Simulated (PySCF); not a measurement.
Species: C2H9NSi3.
SMILES with atom numbers: `[N:1]#[C:2][C:3]([SiH3:4])([SiH3:5])[SiH3:6]` (hydrogens: H7, H8, H9 on Si4; H10, H11, H12 on Si5; H13, H14, H15 on Si6)

All values: CAM-B3LYP/def2-SVPD (PySCF, non-relativistic), on one gas-phase PBE0-D3(BJ)/def2-SVP geometry that isn't relaxed in the solvent. The solvent is an IEF-PCM continuum (Bondi radii, 1.10 Å for H, scaled by 1.2). Only the electrostatic response of the medium enters.

Gas phase at CAM-B3LYP/def2-SVPD: HOMO -9.99 eV, LUMO 0.46 eV, dipole 3.96 D.

What does the continuum do to the energy, the frontier levels and the dipole at CAM-B3LYP/def2-SVPD in chloroform and water?

| solvent | ε | E(solvent) − E(gas) (kJ/mol) | polarisation term (kJ/mol) | distortion of the solute (kJ/mol) | HOMO (eV) | LUMO (eV) | dipole (D) |
| --- | --- | --- | --- | --- | --- | --- | --- |
| chloroform | 4.711 | -16.02 | -18.92 | 2.90 | -9.99 | 0.68 | 4.97 |
| water | 78.36 | -22.41 | -28.33 | 5.92 | -10.01 | 0.74 | 5.45 |

The first energy column is the sum of the next two and covers electrostatics alone. From chloroform to water the lowering changes by a factor 1.40, Onsager's factor (ε − 1)/(2ε + 1) by 1.38 and ε itself by 16.6.

Which radius a makes the point-dipole formula ΔE = −[(ε − 1)/(2ε + 1)]·μ²/a³ give the value in water, with the gas-phase dipole?

μ = 1.559 au and |ΔE| = 0.00853 Eh give a = 2.75 Å; the farthest nucleus lies 2.94 Å from the centroid of the nuclei, so such a sphere wouldn't even hold the nuclei. The formula assumes a rigid point dipole at the centre of a sphere.

How does the static polarisability (CAM-B3LYP/def2-SVPD, frozen core, with the continuum's full static response) change?

```
    medium  isotropic (au)  principal values (au)  ⟨r²⟩ of the electrons (bohr²)
       gas           107.5    105.5, 105.5, 111.6                         1155.8
chloroform           134.9    130.4, 130.5, 143.8                         1156.5
     water           149.9    143.6, 143.6, 162.4                         1156.8
```

The isotropic value in water is 1.39 times the gas-phase one; no cavity-field correction is applied. ⟨r²⟩ is taken about the centre of nuclear charge.

Cost: 3 timed runs behind this (TDDFT CAM-B3LYP/def2-SVPD; inputs of 15 atoms) took 86 to 94 s of wall time each, on one thread (processor not recorded).
